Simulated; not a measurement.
Consider the formal exchange of groups at a B–F bond: `CB(F)CO` + CH₄ → `CB(C)CO` + H–F.

Calculated with an electronic-structure code (gas phase, PBE0-D4/def2-TZVP geometries, no zero-point term in ΔE). CCSD(T)/CBS adds triple-zeta CCSD(T) − MP2 to the extrapolated MP2 energy (def2 sets, frozen cores). This one scheme is used for every species. Functionals use def2-TZVPP. B3LYP here is the variant with VWN-RPA as its local correlation; programs differ in this. Each species was taken in one conformer, which may not be the lowest.

| level | ΔE (kJ/mol) | difference from CCSD(T)/CBS |
| --- | --- | --- |
| PBE-D4 | 142.3 | 0.3 |
| r2SCAN-D4 | 151.4 | 9.4 |
| PBE0-D4 | 142.5 | 0.5 |
| B3LYP-D4 | 152.9 | 10.9 |
| ωB97X-V | 150.4 | 8.4 |
| ωB97M-V | 149.5 | 7.5 |
| B2PLYP | 156.2 | 14.2 |
| PBE | 147.2 | 5.2 |
| r2SCAN | 152.9 | 10.9 |
| PBE0 | 146.8 | 4.8 |
| B3LYP | 160.6 | 18.6 |
| HF/def2-TZVPP | 171.9 | 29.9 |
| MP2/def2-TZVPP | 143.6 | 1.6 |
| SCS-MP2/def2-TZVPP | 150.0 | 8.0 |
| CCSD/def2-TZVPP | 149.3 | 7.3 |
| CCSD(T)/def2-TZVPP | 146.9 | 4.9 |
| HF/def2-QZVPP | 171.7 | 29.7 |
| MP2/def2-QZVPP | 140.7 | -1.3 |
| SCS-MP2/def2-QZVPP | 147.3 | 5.3 |
| HF/CBS(def2) | 171.7 | 29.7 |
| MP2/CBS(def2) | 138.7 | -3.3 |
| CCSD/CBS(def2) | 144.4 | 2.4 |
| CCSD(T)/CBS | 142.0 | 0 |

Largest T1 diagnostic among the species: 0.011.

In def2-TZVPP, CCSD(T) changes the Hartree–Fock value by −25.0 kJ/mol (the triples alone add −2.4 kJ/mol) and MP2 changes it by −28.3 kJ/mol. The D4 term adds −7.6 kJ/mol with B3LYP and −4.3 kJ/mol with PBE0; it sums over pairs of atoms, weighted by their polarisabilities, and B3LYP, whose exchange is more repulsive, gets the larger term.

CCSD(T)/CBS has its own doubt, a few kJ/mol and more with outer-core shells, so smaller differences from it don't rank the levels.

Wall times of runs on species here (2 to 14 atoms): B97M-V/def2-TZVPP single point (3 runs), 0.45 to 6.5 s each; PBE0-D4/def2-TZVPP single point (4 runs), 0.15 to 4.8 s each; PBE0-D4/def2-TZVP vibrational analysis (3 runs), 1.2 to 92 s each; wB97X-V/def2-TZVPP single point (4 runs), 0.4 to 13 s each; PBE0-D4/def2-TZVP relaxation (4 runs), 0.76 s to 1.7 min each; CCSD(T)/def2-TZVPP single point (4 runs), 0.25 s to 6.5 min each. They ran on 2 to 4 threads of Arm Neoverse N1 or Arm Neoverse V2 (where recorded). Some hosts were shared with other jobs. The program was a development build.
